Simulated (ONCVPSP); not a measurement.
**LDA (Perdew-Zunger) ONCV dataset for Dy, scalar-relativistic all-electron reference.**

* Element: Dy
* Generator: ONCVPSP 4.0.1
* Type: optimised norm-conserving Vanderbilt (ONCV)
* Functional: LDA (Perdew-Zunger)
* Relativity: scalar-relativistic
* Frozen core: [Kr] 4d10 4f9
* Valence charge: 11
* Reference configuration: 5s2 5p6 5d1 6s2
* Partial waves: 5s+6s: rc 1.75 bohr, ncon 4, nbas 7, qcut 5.3 1/bohr, 2 projectors; 5p: rc 1.55 bohr, ncon 3, nbas 7, qcut 5.9 1/bohr, 2 projectors, debl 1.4 Ha; 5d: rc 2.30 bohr, ncon 3, nbas 6, qcut 4.9 1/bohr, 2 projectors, debl 3.4 Ha
* Local potential: polynomial inside 1.55 bohr (lpopt 5, dvloc0 1 Ha)
* Core correction: Teter function fitted to the true core (icmod 2), fcfact 0.6

All-electron outer shells of the reference configuration (LDA (Perdew-Zunger), scalar-relativistic, ld1.x):

| shell | level (eV) | outermost node (bohr) | outermost maximum (bohr) |
| --- | --- | --- | --- |
| 5s | -52.95 | 0.63 | 1.14 |
| 5p | -28.62 | 0.67 | 1.30 |
| 4f | -9.39 | – | 0.53 |
| 6s | -4.41 | 1.54 | 3.23 |
| 5d | -2.48 | 0.76 | 1.94 |

(1) Estimate the cutoffs (Ha) at which the residual kinetic energy of the hardest occupied pseudo-wave falls to 1 and 0.1 mHa per electron.

(2) Does the potential have ghost states?

## Answers

(1) 16 Ha and 61 Ha.

(2) No bound ghost flagged; GHOST(+) flagged for s at 203.0 eV.

Its largest configuration-test error is +6.3 meV (5s2 5p6 5d1 6s0). 1 of 4 tests not solved or not reliable.

Time and hardware: the ONCVPSP run behind this needed 5 s of wall time on one thread (processor not recorded).
